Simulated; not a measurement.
Cost and result up the ladder for Ga(NMe3)H3 (C₃H₁₂GaN) (17 atoms). Total charge 0; singlet. Geometry: PBE-D4/def2-SVP.

```xyz
17

C     1.306   -0.237   -0.775
C     0.075   -0.981    1.180
C    -1.093   -0.582   -0.910
Ga   -0.305    1.909    0.535
N     0.026   -0.162   -0.045
H     1.523   -1.280   -1.099
H     2.123    0.119   -0.120
H     1.261    0.419   -1.665
H     0.893   -0.619    1.832
H    -0.880   -0.879    1.729
H     0.247   -2.055    0.939
H    -2.045   -0.476   -0.356
H    -1.133    0.070   -1.802
H    -0.974   -1.642   -1.234
H    -0.346    2.556   -0.922
H     1.012    2.121    1.408
H    -1.688    1.718    1.305
```

The program on 4 threads of Arm Neoverse V2 on a shared host. Times are rough, and most runs start from the orbitals of an earlier one. PBE0-D4/def2-TZVP serves as the yardstick here, not as an exact answer. Differences are given only for rows in sets of like size (and for xTB, whose basis is part of the method), since another set adds its own error. Binding counts from free atoms at the same level (C triplet, Ga doublet, N quartet, H doublet; other spins of the atoms weren't run), without zero-point energy or a counterpoise term.

Correlated methods freeze 13 core orbitals; core or outer-core shells of Ga are correlated, in sets that lack core-valence functions. The rows differ in basis, and correlated rows in double-zeta sets carry the largest basis error. Another isomer (singlet) lies 1.42 eV lower at PBE0-D4/def2-TZVP; other spin states weren't run for this one.

Correlated methods converge slowly with the basis, most of all in double-zeta sets.

```
                         level  functions  wall time  binding energy per atom (eV)  difference from PBE0-D4/def2-TZVP (eV)
         LDA (SPW92)/def2-TZVP        244      1.5 s                          4.00                                    0.47
               PBE-D4/def2-SVP        148      1.5 s                          3.60                                       –
              PBE0-D4/def2-SVP        148        2 s                          3.56                                       –
PBE-D4/def2-TZVP (with forces)        244        3 s                          3.57                                    0.04
                 MP2/def2-TZVP        244      3.6 s                          3.42                                   -0.11
            BHLYP-D4/def2-TZVP        244      3.6 s                          3.46                                   -0.07
             PBE0-D4/def2-TZVP        244      4.5 s                          3.53                                    0.00
           r2SCAN-D4/def2-TZVP        244        5 s                          3.53                                    0.00
          r2SCANh-D4/def2-TZVP        244      6.5 s                          3.52                                   -0.01
              CCSD(T)/def2-SVP        148       27 s                          3.40                                       –
```
